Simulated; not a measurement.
Start from `Cl[CH2][GeH3]` and change one atom or group to get `[CH3][GeH2][CH2]Cl`.

PBE0-D4/def2-TZVP geometries, multiplicity 1. Each molecule was computed in one conformer, which needn't be the lowest.

Scalar relativity is left out up to krypton.

```csv
property,`Cl[CH2][GeH3]`
LUMO energy (B3LYP/def2-TZVPP) / eV,-0.01
HOMO–LUMO gap (B3LYP/def2-TZVPP) / eV,7.74
HOMO–LUMO gap (PBE0/def2-TZVPP) / eV,8.25
HOMO energy (ωB97M-V/def2-TZVPP) / eV,-10.20
size of the dipole moment (ωB97M-V/def2-TZVPP) / D,1.66
size of the dipole moment (PBE/def2-TZVPP) / D,1.55
```

**Question.** What does the change do to each property? (Best estimate.)

**Answer.** The calculation gave: 
```tsv
property	`[CH3][GeH2][CH2]Cl`	shift
LUMO energy (B3LYP/def2-TZVPP) / eV	0.18	0.19
HOMO–LUMO gap (B3LYP/def2-TZVPP) / eV	7.78	0.04
HOMO–LUMO gap (PBE0/def2-TZVPP) / eV	8.29	0.04
HOMO energy (ωB97M-V/def2-TZVPP) / eV	-10.06	0.14
size of the dipole moment (ωB97M-V/def2-TZVPP) / D	1.57	-0.09
size of the dipole moment (PBE/def2-TZVPP) / D	1.47	-0.08
```

Dipoles are sizes alone; their direction can turn.

B3LYP here is the variant with VWN-RPA as its local correlation; programs differ in this.

Positive LUMOs are unbound, so they and the gaps depend on the basis.

Wall times of runs on species here (8 to 11 atoms): PBE0-D4/def2-TZVPP single point (2 runs), 3.2 to 5.5 s each on 2 to 4 threads; PBE0-D4/def2-TZVP vibrational analysis, 99 s on 2 threads. The processor was Arm Neoverse V1. The hosts were shared, so the times are rough. The program was a development build.
